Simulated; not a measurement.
Reactions of C$_{2}$H$_{10}$BNSi (`BN(C)[SiH2]C`).

Gas-phase electronic energies from the program, PBE0-D4/def2-TZVP geometries. CBS: MP2 limit from def2 TZ/QZ plus the TZ coupled-cluster correction, frozen cores. This one scheme is used for every species, atoms too. DFT in def2-TZVPP. No spin–orbit coupling; open shells (•) take unrestricted orbitals. Spin–orbit coupling would lower the free atoms: a little for B, C, Si. def2 core potentials past Kr. Bonds to Se, Sn are less sure, by a few kJ/mol each and by 10 to 20 or more in all where they break to atoms, as the def2 sets lack core-valence functions. Scalar relativity is left out up to krypton. One conformer a species, not always the lowest.

| reaction | B2PLYP (kcal/mol) | CCSD(T)/CBS(def2) (kcal/mol) |
| --- | --- | --- |
| `BN(C)[SiH2]C` + `CC(=N)N` → `C/N=C(\C)N` + `BN[SiH2]C` | -1.6 | -1.1 |
| `BN(C)[SiH2]C` → B• + 2 C• + 10 H• + N• + Si• | 1303.3 | 1312.5 |
| `BN(C)[SiH2]C` → `B[N]C`• + `C[SiH2]`• | 102.5 | 110.0 |
| `BN(C)[SiH2]C` → `BNC` + `C[SiH]` | 63.5 | 65.9 |
| `BN(C)[SiH2]C` + `[SH][SnH]([Cl])[Cl]` → `C[S][SnH]([Cl])[Cl]` + `BN(C)[SiH3]` | 12.6 | 12.4 |
| `BN(C)[SiH2]C` + H₂S → `BN(C)[SiH2]S` + CH₄ | -14.5 | -14.4 |
| `BN(C)[SiH2]C` + `C=C(N)O` → `C=C(N)OC` + `BN[SiH2]C` | 1.1 | 2.0 |
| `BN(C)[SiH2]C` + `PS` → `C[SiH2]SP` + `BNC` | -5.8 | -5.7 |
| `BN(C)[SiH2]C` + `[SiH3][SeH]` → `C[SiH2][SiH2][SeH]` + `BNC` | 8.5 | 8.5 |
| `BN(C)[SiH2]C` → `BN(C)C` + `[SiH2]` | 79.2 | 81.1 |

Largest T1 diagnostic: 0.024, for `B[N]C`•.

Wall times of runs on species here (3 to 15 atoms): PBE0-D4/def2-TZVPP single point (22 runs), 0.25 to 12 s each on 2 to 4 threads; PBE0-D4/def2-TZVP vibrational analysis (18 runs), 0.9 s to 5 min each on 2 to 4 threads, plus one NVIDIA H100 GPU for one of the runs. They ran on various AMD EPYC and Arm Neoverse processors (where recorded). Some hosts and some GPUs were shared with other jobs. The program was a development build.
